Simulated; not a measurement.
All-electron atom: the gallium ion Ga3+ in [Ar] 3d10. Method: Dirac Kohn-Sham, AM05, spin-unpolarised, spherical densities, finite nucleus; Fermi nuclear charge, rms radius 3.9973 fm; computed with a radial shooting solver on a logarithmic mesh with Libxc functionals.

Normalised radial functions P(r) = r R(r) (large component), r in bohr:

```
   r/bohr * 2p1/2, o 2p3/2 (the largest magnitude, 2.23, reaches the edge; | marks zero, & curves that meet)
 0.005348 |&
 0.006798 |&
 0.008642 |o*
   0.0109 | o*
  0.01385 |  o*
  0.01761 |    o*
  0.02239 |       &
  0.02846 |          o*
  0.03618 |               o*
  0.04563 |                     o*
  0.05801 |                             o*
  0.07375 |                                     o*
  0.09375 |                                              o*
   0.1192 |                                                    &
   0.1503 |                                                      &
   0.1911 |                                                  &
   0.2429 |                                         &
   0.3088 |                            *o
   0.3925 |               *o
    0.495 |       &
   0.6293 |  &
      0.8 |&
    1.017 &
    1.293 &
     1.63 &
    2.073 &
    2.635 &
```

2p1/2: eigenvalue -1149.3 eV, 0 radial nodes, <r> = 0.188 bohr, 90 % of the charge inside 0.309 bohr. 2p3/2: eigenvalue -1121.7 eV, 0 radial nodes, <r> = 0.192 bohr, 90 % of the charge inside 0.313 bohr.

Run time: the calculation behind this took 0.08 s on one thread (processor not recorded).
